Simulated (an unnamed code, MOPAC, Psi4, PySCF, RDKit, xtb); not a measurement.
Complex: HF (SMILES F) (first 2 atoms) with CH6Si (SMILES C[SiH3]); geometry from B3LYP-D3(BJ)/def2-TZVP, rigid monomers moved along the line of their centres of mass till H2···H8 is 1.54 Å.
(charge 0, multiplicity 1):
| atom | x (Å) | y (Å) | z (Å) |
|---|---|---|---|
| F | 0.4622 | 0.6342 | -0.3607 |
| H | 0.7698 | 0.1600 | 0.3807 |
| C | -1.1686 | 0.5600 | 2.4957 |
| Si | 0.3292 | -0.4978 | 2.8591 |
| H | -0.8720 | 1.5692 | 2.2064 |
| H | -1.8090 | 0.6306 | 3.3767 |
| H | -1.7555 | 0.1372 | 1.6791 |
| H | 1.2030 | -0.5908 | 1.6489 |
| H | -0.0454 | -1.8855 | 3.2133 |
| H | 1.1652 | 0.0771 | 3.9370 |

| level | interaction energy (meV) | minus MP2/CBS(aug-cc-pV(D+d)Z, aug-cc-pV(T+d)Z) + ΔCCSD(T)/aug-cc-pV(D+d)Z | cost |
|---|---|---|---|
| UFF | 3673.9 | 3756.9 | - |
| GFN-FF | 81.5 | 164.5 | - |
| AM1 | 241.1 | 324.1 | - |
| PM3 | -90.4 | -7.3 | - |
| PM6 | -26.8 | 56.2 | - |
| PM7 | 146.5 | 229.5 | - |
| GFN2-xTB | -66.7 | 16.4 | - |
| HF/STO-3G (no counterpoise) | 205.6 | 288.7 | - |
| HF/3-21G (no counterpoise) | 8.6 | 91.6 | - |
| HF/6-31G* | 93.1 | 176.2 | - |
| HF/6-31G* (no counterpoise) | 31.8 | 114.9 | - |
| HF/aug-cc-pV(D+d)Z | 35.0 | 118.0 | - |
| HF/aug-cc-pV(T+d)Z | 36.1 | 119.2 | - |
| PBE/def2-TZVPPD | -113.0 | -30.0 | ×1 |
| PBE-D3(BJ)/def2-TZVPPD | -149.0 | -65.9 | ×1 |
| PBE-D4/def2-TZVPPD | -140.8 | -57.7 | ×1 |
| BP86/6-31G* (no counterpoise) | -84.0 | -1.0 | - |
| r2SCAN/def2-TZVPPD | -121.5 | -38.5 | ×2 |
| r2SCAN-D3(BJ)/def2-TZVPPD | -133.2 | -50.2 | ×2 |
| r2SCAN-D4/def2-TZVPPD | -130.2 | -47.2 | ×2 |
| B3LYP/3-21G (no counterpoise) | -130.5 | -47.5 | - |
| B3LYP/6-31G* | -3.4 | 79.6 | - |
| B3LYP/6-311+G** (no counterpoise) | -72.0 | 11.1 | - |
| B3LYP/def2-TZVPPD | -64.7 | 18.4 | ×1 |
| B3LYP-D3(BJ)/def2-TZVPPD | -123.6 | -40.5 | ×1 |
| B3LYP-D4/def2-TZVPPD | -107.3 | -24.3 | ×1 |
| PBE0-D3(BJ)/def2-TZVPPD | -127.7 | -44.7 | ×1 |
| PBE0-D4/def2-TZVPPD | -120.3 | -37.2 | ×1 |
| M06-2X/6-31G* (no counterpoise) | -106.9 | -23.8 | - |
| wB97X-V/def2-TZVPPD | -98.2 | -15.2 | ×3 |
| wB97M-V/def2-TZVPPD | -96.1 | -13.0 | ×3 |
| MP2/6-31G* | 61.8 | 144.8 | - |
| MP2/6-31G* (no counterpoise) | -54.5 | 28.5 | - |
| MP2/aug-cc-pV(D+d)Z | -54.3 | 28.8 | - |
| MP2/aug-cc-pV(T+d)Z | -74.0 | 9.1 | ×0.9 |
| MP2/CBS(aug-cc-pV(D+d)Z, aug-cc-pV(T+d)Z) | -82.7 | 0.3 | - |
| SCS-MP2/aug-cc-pV(T+d)Z | -44.2 | 38.8 | - |
| CCSD(T)/aug-cc-pV(D+d)Z | -54.6 | 28.4 | ×6 |
| MP2/CBS(aug-cc-pV(D+d)Z, aug-cc-pV(T+d)Z) + ΔCCSD(T)/aug-cc-pV(D+d)Z | -83.0 | 0.0 | ×7 |
| SAPT0/jun-cc-pV(D+d)Z | -45.8 | 37.2 | - |

 The comparison column counts from a level with limits of its own.

The rows run from -149.0 (PBE-D3(BJ)/def2-TZVPPD) to 3673.9 meV (UFF). From aug-cc-pV(D+d)Z to aug-cc-pV(T+d)Z MP2 changes by -19.7. The dispersion term adds -35.9 in PBE-D3(BJ), -27.7 in PBE-D4, -11.7 in r2SCAN-D3(BJ). The 5 functionals in def2-TZVPPD without D3 or D4 span 56.8, from r2SCAN to B3LYP.

Monomers are frozen at their geometry in the pair; levels with a basis set take the counterpoise correction. Rows marked so take none. RDKit's UFF carries no charges.

Cores are frozen in the correlated methods. CBS(a, b) extrapolates the correlation energy as X⁻³ and adds the Hartree–Fock energy of set b. Rows in 3-21G, 6-311+G**, 6-31G*, STO-3G carry no dispersion term and start afresh at each structure (6-31G* with six Cartesian d functions). MP2/6-31G* freezes PySCF's default core. The state reached by AM1, PM3, PM6, PM7 isn't checked; PM7 holds dispersion and hydrogen-bond terms.

Codes used: unnamed code (Gaussian orbitals); MOPAC for AM1, PM3, PM6, PM7 (differences of heats of formation); Psi4 for SAPT; PySCF for 3-21G rows, 6-311+G** rows, 6-31G* rows, STO-3G rows, the dispersion terms; RDKit for the force fields; xtb for the GFN methods.

Costs are rough ratios of core time to PBE/def2-TZVPPD (about 12 s over the structures, on one shared machine); a dash marks a level with no comparable run of its own.

The unnamed code is a quantum-chemistry and plane-wave program.
